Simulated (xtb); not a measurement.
CH₂Cl (SMILES [CH2-]Cl), charge -1, singlet, from a rough starting geometry.

Input for xtb:
```
$ xtb mol.xyz --gfn 2 --chrg -1 --opt vtight --json

# file mol.xyz
4

C      0.04997614     0.23605234    -0.25345435
Cl     0.01752091     0.26921469     1.55004560
H      0.90727644    -0.19455623    -0.61250269
H     -0.86855675    -0.20075449    -0.60889021
```

What does this run give for the total energy at the end of the optimisation, HOMO-LUMO gap?


total energy at the end of the optimisation: -7.8275 Eh
HOMO-LUMO gap: 4.76 eV
